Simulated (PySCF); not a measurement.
# Electronic absorption of [WCl(CO)5]-

[WCl(CO)5]-, C5ClO5W (charge -1 and singlet state).
SMILES: `[O+]#[C-]->[W-]([Cl])(<-[C-]#[O+])(<-[C-]#[O+])(<-[C-]#[O+])<-[C-]#[O+]`

Theory: TDDFT PBE0/def2-SVPD, vertical, gas phase, core orbitals frozen in the response, def2 core potentials past Kr in PySCF. Geometry: PBE0-D3(BJ)/def2-SVP; no solvent, vibrations or thermal averaging. Spin–orbit coupling is left out. The geometry's basis has no diffuse functions, a weakness for an anion.

| state | E (eV) | λ (nm) | f | main configurations (H = HOMO, L = LUMO) |
| --- | --- | --- | --- | --- |
| S1 | 2.85 | 434.6 | 0.0088 | H-1/H→L (≥92%) |
| S2 | 2.86 | 434.0 | 0.0088 | H-1/H→L (≥92%) |
| S3 | 3.05 | 406.2 | 0.0000 | H-1/H→L+1/L+2 (98%) |
| S4 | 3.08 | 402.1 | 0.0000 | H-1/H→L+1/L+2 (≥94%) |
| S5 | 3.23 | 383.7 | 0.0009 | H-1/H→L+1/L+2 (99%) |
| S6 | 3.25 | 381.6 | 0.0055 | H-1/H→L+1/L+2 (98%) |
| S7 | 3.43 | 361.5 | 0.0000 | H-2→L (95%) |
| S8 | 3.68 | 336.9 | 0.0014 | H-1/H→L+3 (76%), H-2→L+1/L+2 (23%) |
| S9 | 3.68 | 336.6 | 0.0012 | H-1/H→L+3 (76%), H-2→L+1/L+2 (22%) |

Triplets, Tamm–Dancoff:

```tsv
state	E (eV)	λ (nm)	main configurations (H = HOMO, L = LUMO)
T1	2.43	509.6	H-1/H→L (≥94%)
T2	2.44	508.1	H-1/H→L (≥94%)
T3	2.89	429.4	H-1/H→L+1/L+2 (≥90%)
T4	2.92	424.2	H-1/H→L+1/L+2 (≥97%)
```

The lowest singlet level (S1/S2) lies at 2.85 eV (435 nm, visible) and is weak. The lowest level is also the most intense of those listed (f = 0.018 summed). S1/S2 and S8/S9 lie within about 0.01 eV of each other in each set; the point group C4v has degenerate representations, and within a degenerate level the listed configurations can mix freely. For S1 the Löwdin share of tungsten is 36% in HOMO and at most 12% in LUMO. Of the 9 states listed, none reaches f = 0.01 and 3 stay under 0.0005. Weighted by f, the mean energy of these states is 3.03 eV. 6 computed singlets (S1 to S6) lie in the visible range (380 to 750 nm), the largest f among them at 435 nm, f = 0.0088; light of that wavelength is violet to blue, and its complementary colour is yellow-green to yellow; a Tamm–Dancoff triplet lies at 510 nm, without intensity as long as spin–orbit coupling is left out. No detachment energy is given for this anion; states above it aren't bound, and a finite basis only mimics them. Orbitals of the list HOMO-3 to LUMO+2 that lie within 0.01 eV of each other are written together with a slash and their weights summed (≥ marks a lower bound); for degenerate orbitals outside that list single weights are arbitrary. The window holds the lowest 10 singlets. The highest level found (4.25 eV, f 0.0000 so far) is left out, since the window may have cut off a degenerate partner.

The TDDFT PBE0/def2-SVPD run behind this (12 atoms in its input) needed 99 s on one thread of Arm Neoverse V2, with a peak memory of 1.4 GiB. The host was shared, so the time is rough.
